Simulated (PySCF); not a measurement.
## Dipole polarisabilities along the halogens

Calculated with PySCF 2.14 for the ground configurations, without spin-orbit coupling: coupled response for Hartree-Fock and DFT, finite fields for MP2 and CCSD(T), with F 1s2; Cl [Ne]; Br [Ar] 3d10; I 4s2 4p6 4d10; At 5s2 5p6 5d10 frozen. Mean α in bohr³, C₆ of like pairs in atomic units.

```json
{"species": "F [He] 2s2 2p5 (aug-cc-pVQZ, non-relativistic)", "α UHF": "3.255", "α PBE": "4.031", "α PBE0": "3.747", "α MP2": "3.614", "α CCSD(T)": "3.627", "α recommended (Schwerdtfeger and Nagle)": "3.74 ± 0.08", "C₆ UHF": "8.501", "C₆ PBE": "11.04", "C₆ PBE0": "10.10"}
{"species": "Cl [Ne] 3s2 3p5 (aug-cc-pVQZ-DK, spin-free X2C)", "α UHF": "14.19", "α PBE": "15.64", "α PBE0": "14.99", "α MP2": "14.66", "α CCSD(T)": "14.64", "α recommended (Schwerdtfeger and Nagle)": "14.6 ± 0.1", "C₆ UHF": "89.05", "C₆ PBE": "99.95", "C₆ PBE0": "94.92"}
{"species": "Br [Ar] 3d10 4s2 4p5 (aug-cc-pVQZ-DK, spin-free X2C)", "α UHF": "20.23", "α PBE": "22.26", "α PBE0": "21.30", "α MP2": "20.84", "α CCSD(T)": "20.85", "α recommended (Schwerdtfeger and Nagle)": "21 ± 1", "C₆ UHF": "161.3", "C₆ PBE": "180.4", "C₆ PBE0": "171.1"}
{"species": "I [Kr] 4d10 5s2 5p5 (aug-cc-pVQZ-PP with ECP28MDF, ECP)", "α UHF": "31.93", "α PBE": "34.61", "α PBE0": "33.21", "α MP2": "32.70", "α CCSD(T)": "32.69", "α recommended (Schwerdtfeger and Nagle)": "32.9 ± 1.3", "C₆ UHF": "342.6", "C₆ PBE": "376.1", "C₆ PBE0": "358.4"}
{"species": "At [Xe] 4f14 5d10 6s2 6p5 (aug-cc-pVQZ-PP with ECP60MDF, ECP)", "α UHF": "38.33", "α PBE": "41.92", "α PBE0": "40.11", "α MP2": "39.41", "α CCSD(T)": "39.47", "α recommended (Schwerdtfeger and Nagle)": "42 ± 4", "C₆ UHF": "467.4", "C₆ PBE": "518.3", "C₆ PBE0": "492.6"}
```

Hartree-Fock lacks correlation. MP2 and CCSD(T) carry the error of the frozen core. All values carry a basis error, and heavy open shells lack spin-orbit coupling.
